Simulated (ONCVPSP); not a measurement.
**What one change does to a pseudopotential (neptunium (Np), ONCV)**

```json
{
 "Element": "neptunium",
 "Generator": "ONCVPSP 4.0.1",
 "Type": "optimised norm-conserving Vanderbilt (ONCV)",
 "Functional": "PBE",
 "Relativity": "scalar-relativistic",
 "Frozen core": "[Xe] 4f14 5d10 6s2",
 "Valence charge": "13",
 "Reference configuration": "5f4 6p6 6d1 7s2",
 "Partial waves": "7s: rc 3.05 bohr, ncon 3, nbas 7, qcut 1.9 1/bohr, 1 projector; 6p: rc 2.40 bohr, ncon 3, nbas 7, qcut 6.3 1/bohr, 2 projectors, debl 3.5 Ha; 6d: rc 3.20 bohr, ncon 4, nbas 9, qcut 3.9 1/bohr, 1 projector; 5f: rc 1.15 bohr, ncon 4, nbas 7, qcut 8.7 1/bohr, 3 projectors, debl 2.7 Ha",
 "Local potential": "polynomial inside 1.00 bohr (lpopt 5, dvloc0 1 Ha)",
 "Core correction": "Teter function, fcfact 5.25, rcfact 1.25"
}
```

Change: local potential polynomial inside 1.10 bohr (lpopt 5, dvloc0 0 Ha).

Cutoffs: the cutoffs (Ha) at which the residual kinetic energy of the hardest occupied pseudo-wave falls to 1 and 0.1 mHa per electron; they do not see the model core or the augmentation charge, which bear on the density cutoff. Errors are all-electron minus pseudo energies relative to the spin-unpolarised reference configuration.

Problem. How do hardness, ghosts and transferability respond?

Solution. The potential gets neither clearly harder nor softer (138 Ha and 160 Ha → 138 Ha and 160 Ha); the bound ghosts move from d, p, s to d, f, p, s; of the 3 tests that both files solve, the error grows in 1 and shrinks in 0 by more than 15 % and 0.3 meV (median size 4.2 → 5.1 meV); the range in which the d phases agree widens (upper end 1.0 → 3.6). In the separable form a ghost depends on how the local part lies against the semilocal potential of the channel, so the choice of the local part can create or remove one.

```tsv
quantity	base	changed
cutoff, loose	138 Ha	138 Ha
cutoff, tight	160 Ha	160 Ha
bound ghosts	s, p, d	s, p, d, f
GHOST(+) flags under 300 eV	none	none
tests with a reliable result	3 of 4	3 of 4
error for 5f4 6p6 6d1 7s1, meV [ΔE 6.82 eV]	-4.2	-4.8
error for 5f4 6p6 6d1 7s0, meV [ΔE 19.07 eV]	-20	-21
error for 5f4 6p6 6d1 7s1 7p1, meV [ΔE 3.28 eV]	-4.1	-5.1
s: phases at 3.09 bohr within 0.05 rad from the reference energy up to (Ha; the scan ends near 5)	0.2	0.4
p: phases at 2.43 bohr within 0.05 rad from the reference energy up to (Ha; the scan ends near 5)	to the end of the scan	to the end of the scan
d: phases at 3.24 bohr within 0.05 rad from the reference energy up to (Ha; the scan ends near 5)	1.0	3.6
f: phases at 1.17 bohr within 0.05 rad from the reference energy up to (Ha; the scan ends near 5)	to the end of the scan	to the end of the scan
rms error of d²Exc/dni dnj with the model core, mHa	2.08	2.08
```

 A true bound ghost makes a file unfit for plane-wave use even where its test errors are small: the radial tests pick states by their node count and pass the ghost by.

The phases are scanned on a grid, which can step over a narrow ghost, so a range of agreement may be shorter than given.

Cost: two timed runs behind this took 4.9 s of wall time each, on one thread (processor not recorded).
